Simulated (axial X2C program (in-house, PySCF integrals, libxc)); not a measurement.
# OBkO(+3): the levels of the configuration f(δφ)4 f(π)0

Calculated with an in-house all-electron X2C program for linear molecules (integrals from PySCF): two-component X2C with atomic mean-field Coulomb and Gaunt terms, basis O dyall-v3z, Bk dyall-v3z (cores contracted in-house). Orbitals come from Hartree–Fock averaged over the configuration Bk f(δφ)4 f(π)0; CI then distributes these electrons over the f(δφ), f(π) shells of Bk.

O–Bk–O held linear, both bonds 1.565 Å (near the minimum of the configuration average).

Active spinors (ω > 0):

```json
{"shell": "f(δφ)", "ω": "3/2", "ε (eV)": "-33.18", "character": "97% Bk f"}
{"shell": "f(δφ)", "ω": "5/2", "ε (eV)": "-33.06", "character": "100% Bk f"}
{"shell": "f(δφ)", "ω": "5/2", "ε (eV)": "-31.76", "character": "100% Bk f"}
{"shell": "f(δφ)", "ω": "7/2", "ε (eV)": "-31.26", "character": "100% Bk f"}
{"shell": "f(π)", "ω": "1/2", "ε (eV)": "-23.18", "character": "59% Bk f, 34% O p, 5% Bk p"}
{"shell": "f(π)", "ω": "3/2", "ε (eV)": "-22.56", "character": "57% Bk f, 36% O p, 4% Bk p"}
```

Lowest levels of this model:

```json
{"Ω": "0", "energy (cm⁻¹)": "0", "g∥": "0.00", "configuration": "100% f(δφ)4"}
{"Ω": "1", "energy (cm⁻¹)": "3343", "g∥": "3.89", "configuration": "100% f(δφ)4"}
{"Ω": "2", "energy (cm⁻¹)": "6270", "g∥": "7.83", "configuration": "100% f(δφ)4"}
{"Ω": "0", "energy (cm⁻¹)": "15181", "g∥": "0.00", "configuration": "98% f(δφ)4"}
{"Ω": "5", "energy (cm⁻¹)": "16856", "g∥": "10.01", "configuration": "100% f(δφ)4"}
{"Ω": "4", "energy (cm⁻¹)": "17415", "g∥": "7.13", "configuration": "98% f(δφ)4"}
{"Ω": "0", "energy (cm⁻¹)": "18339", "g∥": "0.00", "configuration": "95% f(δφ)4"}
{"Ω": "6", "energy (cm⁻¹)": "19823", "g∥": "13.11", "configuration": "99% f(δφ)4"}
{"Ω": "5", "energy (cm⁻¹)": "22214", "g∥": "10.18", "configuration": "98% f(δφ)4"}
{"Ω": "0", "energy (cm⁻¹)": "22225", "g∥": "0.00", "configuration": "98% f(δφ)4"}
{"Ω": "4", "energy (cm⁻¹)": "24290", "g∥": "7.03", "configuration": "98% f(δφ)4"}
{"Ω": "1", "energy (cm⁻¹)": "24431", "g∥": "3.11", "configuration": "98% f(δφ)4"}
{"Ω": "10", "energy (cm⁻¹)": "25581", "g∥": "20.06", "configuration": "100% f(δφ)4"}
{"Ω": "6", "energy (cm⁻¹)": "25603", "g∥": "12.88", "configuration": "99% f(δφ)4"}
{"Ω": "5", "energy (cm⁻¹)": "26902", "g∥": "10.01", "configuration": "97% f(δφ)4"}
{"Ω": "7", "energy (cm⁻¹)": "27051", "g∥": "15.95", "configuration": "98% f(δφ)4"}
{"Ω": "3", "energy (cm⁻¹)": "27086", "g∥": "4.06", "configuration": "96% f(δφ)4"}
{"Ω": "1", "energy (cm⁻¹)": "27337", "g∥": "3.52", "configuration": "94% f(δφ)4 + 5% f(δφ)3 f(π)1"}
```

g∥ is the magnitude of 2⟨Lz + ge Sz⟩ for the +Ω component.

This point took 7.7 s on 1 thread of Arm Neoverse N1, on a shared host.

There is no dynamic correlation: spin–orbit spacings and, for f shells, spacings inside one term are the most reliable numbers, splittings between terms come out too wide, and energies between configurations are not reliable, so the lowest level need not be the ground state of the molecule. At most 6 roots were kept for each Ω > 0 (twice that for Ω = 0) within 3.5 eV of the lowest, so higher up levels can be missing between those listed; levels with Ω > 0 are doubly degenerate and listed once, Ω = 0 levels singly. Some active spinors are only partly of the character that their shell is named for, so the shell names and counts are nominal. States that fill the shells left empty in the average are placed too high. Along the bond the averaged SCF switches between close solutions, so this one may not be the lowest. The molecule was held linear; bending was not examined.
